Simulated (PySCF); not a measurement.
NICS in isomers of C7H9FOSi.

NICS = −σ at a ghost point: NICS(0) at the centroid of the ring atoms, NICS(1) 1 Å to either side along the normal of their mean plane, zz for the tensor component along that normal. Level: GIAO PBE0/pcSseg-1 (PySCF, non-relativistic, gas phase) on the GFN2-xTB geometries, one conformer each. Atom numbers follow the mapped SMILES.

Task: Order these rings by mean NICS(1)zz, lowest (most negative) first (ppm).
A. ring C5–C6–C7–C8–C9–C10 in `[CH3:1][O:2][Si@H:3]([F:4])[c:5]1[cH:6][cH:7][cH:8][cH:9][cH:10]1`
B. ring C3–C4–C5–C6–C7–C10 in `[F:1][CH2:2][c:3]1[cH:4][cH:5][cH:6][c:7]([O:8][SiH3:9])[cH:10]1`
C. ring C2–C3–C7 in `[CH2:1]=[C:2]1[C@@H:3]([C:4]#[C:5][CH3:6])[C@H:7]1[O:8][SiH2:9][F:10]`

Result: A (-29.1), B (-26.7), C (-16.9).

| SMILES | ring | NICS(0) | NICS(1) | NICS(1)zz | HOMA | rms pucker (Å) | ring atoms with four or more neighbours |
| --- | --- | --- | --- | --- | --- | --- | --- |
| CO[Si@H](F)c1ccccc1 | 6-membered carbocycle; formal bonds all aromatic | -8.2 | -11.6 | -29.1 | 1.00 | 0.00 | 0 |
| FCc1cccc(O[SiH3])c1 | 6-membered carbocycle; formal bonds all aromatic | -9.3 | -10.9 | -26.7 | 1.00 | 0.00 | 0 |
| C=C1[C@@H](C#CC)[C@H]1O[SiH2]F | 3-membered carbocycle; formal bonds all single | -26.0 | -7.6 | -16.9 | – | 0.00 | 2 |

NICS(0) gives another order. The isotropic NICS(1) gives the same order. HOMA uses Krygowski's 1993 parameters; it is left out where a ring has a four-coordinate atom, a triple bond, no multiple bond or a kind of bond without parameters. NICS(1) and NICS(1)zz are means over the two faces.

Timing: 3 timed runs behind this (PBE0/pcSseg-1 NMR shielding; inputs of 19 atoms) took 43 to 98 s of wall time each, on one thread of Arm Neoverse N1 or Arm Neoverse V1. The machines were shared, so the times are rough.
